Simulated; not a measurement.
Reactions of CH$_{6}$S$_{2}$Si, SMILES `C[SiH2]SS`.

Program: an electronic-structure code. Geometries: PBE0-D4/def2-TZVP. ΔE: electronic, gas phase. CCSD(T)/CBS adds triple-zeta CCSD(T) − MP2 to the extrapolated MP2 energy (def2 sets, frozen cores). This one scheme is used for every species. One conformer a species, not always the lowest.

```json
{"reaction": "`C[SiH2]SS` + `CCC(F)(F)F` → `C[SiH2]C(F)(F)F` + `CCSS`", "HF/CBS(def2) (kJ/mol)": "123"}
{"reaction": "`C[SiH2]SS` → `SS` + `C[SiH]`", "HF/CBS(def2) (kJ/mol)": "276"}
{"reaction": "`C[SiH2]SS` + H–F → `C[SiH2]F` + `SS`", "HF/CBS(def2) (kJ/mol)": "-107"}
{"reaction": "`C[SiH2]SS` + CH₃SH → `SC[SiH2]SS` + CH₄", "HF/CBS(def2) (kJ/mol)": "11"}
{"reaction": "`C[SiH2]SS` + `BO` → `BO[SiH2]C` + `SS`", "HF/CBS(def2) (kJ/mol)": "-53"}
{"reaction": "`C[SiH2]SS` → `CS[SiH2]S`", "HF/CBS(def2) (kJ/mol)": "-51"}
{"reaction": "`C[SiH2]SS` + `BN[SiH](C)C` → `BN([SiH2]C)[SiH](C)C` + `SS`", "HF/CBS(def2) (kJ/mol)": "13"}
{"reaction": "`C[SiH2]SS` → `SC[SiH2]S`", "HF/CBS(def2) (kJ/mol)": "16"}
{"reaction": "`C[SiH2]SS` → `CSS` + `[SiH2]`", "HF/CBS(def2) (kJ/mol)": "313"}
{"reaction": "`C[SiH2]SS` + `CC(=O)OBF` → `F[SiH2]SS` + `CBOC(C)=O`", "HF/CBS(def2) (kJ/mol)": "11"}
```

Question: Give the CCSD(T)/CBS values in the same order. (Estimate.)

Answer: the program gave: 113, 300, -70, 4, -25, -48, 15, 16, 339, 8 kJ/mol.

Largest T1 diagnostic: 0.015, for `CC(=O)OBF`.

Wall-clock times of runs on species here: PBE0-D4/def2-TZVP vibrational analysis (20 runs), 0.9 s to 3.6 min each. They ran on 2 to 4 threads of various AMD EPYC, Arm Neoverse and Intel Xeon processors (where recorded), plus one NVIDIA H100 GPU for one of the runs. Some shared hosts and GPUs; development build.
